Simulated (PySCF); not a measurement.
Screening by computed properties: pick the candidate that meets the target.

Each SMILES stands for a single optimised conformer of the isolated species, non-relativistic unless stated; the electronic structure was computed with PySCF and density fitting.

Dipoles, sizes and rotational constants follow the conformer. The torsions of the flexible species, by atom-mapped SMILES:
- `[CH3:1][CH:2]([CH3:3])[C@@H:4]([SiH3:5])[O:6][SiH2:7][SH:8]`: C1–C2–C4–Si5 71°, C2–C4–O6–Si7 59°, C4–O6–Si7–S8 174°, H–S8–Si7–O6 -22°
- `[CH3:1][C@@H:2]([CH2:3][CH:4]([F:5])[F:6])[NH:7][SiH2:8][SiH3:9]`: C1–C2–C3–C4 -175°, C2–C3–C4–F5 70°, C1–C2–N7–Si8 98°, C2–N7–Si8–Si9 178°
- `[CH2:1]=[C:2]1[CH2:3][N:4]([SiH2:5][CH3:6])[C:7]1=[CH2:8]`: C3–N4–Si5–C6 4°

The conformers of `N#CC[C@@H]1CC[SiH2]C1` and `ClC[C@@H]1C=CCC[Si@@H]1Cl` aren't listed.

(1) Wanted: HOMO energy below -7.3 eV (PBE0/pcSseg-1) and HOMO–LUMO gap above 8 eV (PBE0/pcSseg-1), at GFN2-xTB geometries. Which candidate meets both?
A. `ClC[C@@H]1C=CCC[Si@@H]1Cl`
B. `C[C@@H](CC(F)F)N[SiH2][SiH3]`
C. `CC(C)[C@@H]([SiH3])O[SiH2]S`
D. `N#CC[C@@H]1CC[SiH2]C1`
E. `C=C1CN([SiH2]C)C1=C`

Answers

(1) D. Computed values:
```csv
species,HOMO energy,HOMO–LUMO gap
N#CC[C@@H]1CC[SiH2]C1,-8.46 eV,8.94 eV
ClC[C@@H]1C=CCC[Si@@H]1Cl,-7.37 eV,7.61 eV
CC(C)[C@@H]([SiH3])O[SiH2]S,-7.21 eV,7.37 eV
C[C@@H](CC(F)F)N[SiH2][SiH3],-7.05 eV,6.62 eV
C=C1CN([SiH2]C)C1=C,-5.76 eV,5.05 eV
```

Run times: 5 timed runs behind this (PBE0/pcSseg-1 NMR shielding; inputs of 19 to 22 atoms) took 34 s to 2.3 min of wall time each (median 96 s), on one thread of various Arm Neoverse and Intel Xeon processors. The hosts were shared with other jobs.
